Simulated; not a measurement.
Starting geometry of a relaxation: Be3O3, start arrangement: octahedron, atoms in the order Be-O-Be-O-Be-O.

```xyz
6

Be     0.0000     0.0000     1.1593
O      1.1546     0.0000     0.0000
Be     0.0000     1.1546     0.0000
O     -1.1546     0.0000     0.0000
Be     0.0000    -1.1546     0.0000
O      0.0000     0.0000    -1.1593
```
Charge 0, spin multiplicity 1.

The numbers are results of PBE0-D3(BJ)/def2-TZVP, restricted, not measurements.

After 11 energy evaluations the energy has fallen by 1256.8 kJ/mol and the network of the start is kept, and the end is three-dimensional, 8 bonds (1 Be with 2 neighbours, 2 Be with 3 neighbours, 1 O with 2 neighbours, 2 O with 3 neighbours). The end point (C2v): first-order saddle, 422i cm⁻¹. The lowest imaginary mode moves mainly Be3, Be5. The symmetry of the start probably held the run here.
Pushed off the saddle, the structure relaxes by a further 381.4 kJ/mol and now the atoms rearrange to a network that is planar, 9 bonds (3 Be with 4 neighbours, 3 O with 2 neighbours). No longer counted as bonds: O2–Be5 (1.78 → 2.85 Å), Be3–O4 (1.78 → 2.85 Å). Newly counted as bonds: Be1–Be3 (2.06 → 2.18 Å), Be1–Be5 (2.06 → 2.18 Å), Be3–Be5 (1.72 → 2.18 Å). The end point (D3h): minimum.

Final geometry:
```xyz
6

Be     0.0072     0.0000     1.2584
O      1.1891     0.7007     0.7878
Be     0.9345     0.5548    -0.6346
O     -1.1801    -0.7007     0.8014
Be    -0.9416    -0.5548    -0.6239
O     -0.0091     0.0000    -1.5892
```

The multiplicity was held at 1; other spin states were not compared, and one may lie lower. Bonds are judged by distance (1.2 times the sum of covalent radii, 1.32 for bridging hydrogen, 1.5 where pieces are held stiffly; atoms across a flat four-ring of two O, N, S or halogen bridges, and doubly bridged s-block atoms, are not joined).
